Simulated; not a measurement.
A structure relaxed at r2SCAN-D4/def2-SVP, charge 1, singlet:

```xyz
7

Ga   -0.5384   -2.2812   -3.6008
C     0.4944    1.6585    3.5527
C     0.1665    0.5580    1.2093
C     0.3266    1.0117    2.4116
C    -0.3046   -0.6480   -2.4225
C    -0.1528   -0.3892   -1.1784
C     0.0084    0.0903    0.0281
```

Problem. Give its formula and point group.

Solution. GaC₆⁺. Point group Cs (tolerance 0.1 Å).

Problem. Summarise the bond lengths by kind (pairs closer than 1.2 times the sum of covalent radii, bridged metal pairs left out).

Solution. 5 × C–C 1.28 to 1.32 Å; 1 × C–Ga 2.03 Å.

The restricted singlet is unstable towards broken spin symmetry at other levels; at r2SCAN-D4/def2-SVP this wasn't settled. Another isomer (singlet) lies 0.75 eV lower at PBE0-D4/def2-TZVP; other spin states weren't run for this one.

The r2SCAN-D4/def2-SVP relaxation behind this (7 atoms in its input) took 30 s (wall time) on 4 threads of Arm Neoverse N1. The host was shared, so the time is rough. The program was a development build.
